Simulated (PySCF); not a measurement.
Species: (Me2Al-mu-CCH)2, C8H14Al2.
Bonds: Al1–C2, Al1–C3, Al1–C4, Al1–C9, C4–C5, C4–Al6, Al6–C7, Al6–C8, Al6–C9, C9–C10. Hydrogens: H11, H12, H13 on C2; H14, H15, H16 on C3; H17 on C5; H18, H19, H20 on C7; H21, H22, H23 on C8; H24 on C10.

Level of theory: PBE0-D3(BJ)/def2-SVP geometry optimisation, gas phase (PySCF).

How far are the bound atoms from Al1?

4 atoms: C3 1.957 Å, C2 1.957 Å, C4 2.093 Å, C9 2.098 Å. The nearest atom not counted as bound is H15, at 2.57 Å (others tie with it).

List the angles at Al1.

| angle | degrees | distance of the outer atoms (Å) |
| --- | --- | --- |
| C2–Al1–C3 | 127.6 | 3.51 |
| C3–Al1–C4 | 107.8 | 3.27 |
| C3–Al1–C9 | 107.4 | 3.27 |
| C2–Al1–C9 | 107.2 | 3.27 |
| C2–Al1–C4 | 107.2 | 3.26 |
| C4–Al1–C9 | 94.6 | 3.08 |

Describe the arrangement about Al1 in numbers.

Angles from 94.6° to 127.6°; τ4 = (360° − α − β)/141° = 0.88 with α and β the two widest (0 for a square, 1 for a tetrahedron). The Al–C distances aren't all alike: 1.957 to 2.098 Å.

What are the other bond lengths?

C4–C5, C9–C10 1.227 Å. (A selection.)

Give some angles away from the centre.

Al1–C4–C5 136.6°, Al1–C4–Al6 85.3°, Al1–C9–C10 136.2°.

What are the rotational constants (commonest isotopes, rigid rotor)?

A = 1052, B = 788.9, C = 708.0 MHz: an asymmetric top.

Charge 0, singlet. Stationary, but not proved a minimum.

The run took 3.3 min wall, 8.2 min CPU on Intel Xeon 6975P-C, 2 threads, shared host with 192 logical CPUs at a one-minute load of 62, and the process peaked at 1.2 GiB of memory. This is the geometry optimisation.

One conformer stands for the species.
